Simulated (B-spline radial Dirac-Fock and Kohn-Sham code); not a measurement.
Form factor and incoherent scattering function of Hs⁹²⁺

System: Hs⁹²⁺ in the configuration [Ne] 3s2 3p4 (predicted ground configuration).

The run's input, task.json:

```json
{"items": [{
  "Z": 108,
  "q": 92,
  "cfg": [[1, 0, 2], [2, 0, 2], [2, 1, 6], [3, 0, 2], [3, 1, 4]],
  "A": 269,
  "rrms": 5.9666,
  "do": ["scatter"],
  "s": [0.0, 0.05, 0.1, 0.15, 0.2, 0.25, 0.3, 0.35, 0.4, 0.45, 0.5, 0.6, 0.7, 0.8, 0.9, 1.0, 1.1, 1.2, 1.4, 1.6, 1.8, 2.0, 2.5, 3.0, 3.5, 4.0, 5.0, 6.0],
  "pz": [0, 0.1, 0.2, 0.3, 0.4, 0.5, 0.6, 0.8, 1.0, 1.2, 1.4, 1.6, 1.8, 2.0, 2.5, 3.0, 4.0, 5.0, 7.0, 10.0, 15.0, 20.0, 30.0, 40.0, 60.0, 100.0],
  "hv_scatter": [1000, 5000, 8047.8, 20000, 30000, 200000, 500000, 1000000]
}]}
```

Command: `python xray_run.py task.json out`

Calculated with a B-spline atomic structure program, using Dirac-Fock orbitals of the configuration average with a finite nucleus. f₀ is the Fourier transform of the spherical electron density, S the Waller-Hartree incoherent function, and s = sin θ/λ. The electron scattering factor follows from the Mott-Bethe formula f_e = 0.023934 Å⁻¹·(Z − f₀)/s².

```
s (Å⁻¹)      f₀      S  f_e (Å)
      0  16.000  0.000        –
   0.05  15.998  0.002  880.790
    0.1  15.992  0.009  220.211
   0.15  15.983  0.021   97.882
    0.2  15.969  0.038   55.067
   0.25  15.952  0.059   35.249
    0.3  15.931  0.084   24.484
   0.35  15.906  0.114   17.993
    0.4  15.878  0.149   13.780
   0.45  15.846  0.188   10.892
    0.5  15.810  0.231    8.826
    0.6  15.728  0.331    6.135
    0.7  15.632  0.446    4.512
    0.8  15.522  0.576    3.458
    0.9  15.399  0.721    2.736
      1  15.264  0.878    2.220
    1.1  15.117  1.048    1.837
    1.2  14.959  1.228    1.546
    1.4  14.613  1.615    1.140
    1.6  14.232  2.030    0.877
    1.8  13.823  2.464    0.696
      2  13.392  2.907    0.566
    2.5  12.261  4.011    0.367
      3  11.128  5.046    0.258
    3.5  10.064  5.972    0.191
      4   9.114  6.781    0.148
      5   7.615  8.095    0.096
      6   6.575  9.110    0.067
```

f₀ starts at the number of electrons, 16, and has fallen to half at s ≈ 4.74 Å⁻¹. The sum of ⟨r²⟩ over the electrons is 0.1042 bohr². For an ion f_e diverges as s goes to zero, because of the net charge.
